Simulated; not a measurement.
Charge is removed step by step from the 7s down level of Mt, starting from [Rn] 5f14 6d7 7s(up 1, down 1). All-electron calculation, scalar-relativistic Kohn-Sham, r2SCAN, spin-polarised, spherical densities, finite nucleus; open shells are filled with parallel spins first (spin-orbit coupling, left out, can overturn this in heavy ions); meta-GGA in the generalised Kohn-Sham scheme; Fermi nuclear charge, rms radius 6.02 fm (estimated from 0.836 A^(1/3) + 0.57 fm). Program: a radial shooting solver on a logarithmic mesh with Libxc functionals.

| removed (e) | E - E(0) (eV) | eigenvalue (eV) | E minus straight line (eV) |
|---|---|---|---|
| 0 | 0.000 | -7.504 | 0.000 |
| 0.125 | 0.985 | -8.264 | -0.344 |
| 0.25 | 2.065 | -9.034 | -0.592 |
| 0.375 | 3.242 | -9.820 | -0.743 |
| 0.5 | 4.518 | -10.624 | -0.795 |
| 0.625 | 5.896 | -11.431 | -0.746 |
| 0.75 | 7.373 | -12.226 | -0.597 |
| 0.875 | 8.950 | -13.022 | -0.348 |
| 1 | 10.627 | -13.828 | 0.000 |

Removing the whole electron costs 10.627 eV by Delta-SCF, against 7.504 eV from minus the eigenvalue at the starting occupation. Slater's transition state (half an electron removed) gives 10.624 eV. Integrating minus the eigenvalue over the occupation (Janak's theorem) gives 10.635 eV. In this scalar-relativistic scheme the density is built from large components alone, so the theorem holds only approximately. The mean slope of the eigenvalue, de/dn, is 6.32 eV per electron.

Timing: 9 timed runs behind this took 0.4 to 0.43 s of wall time each (median 0.41 s), on one thread (processor not recorded).
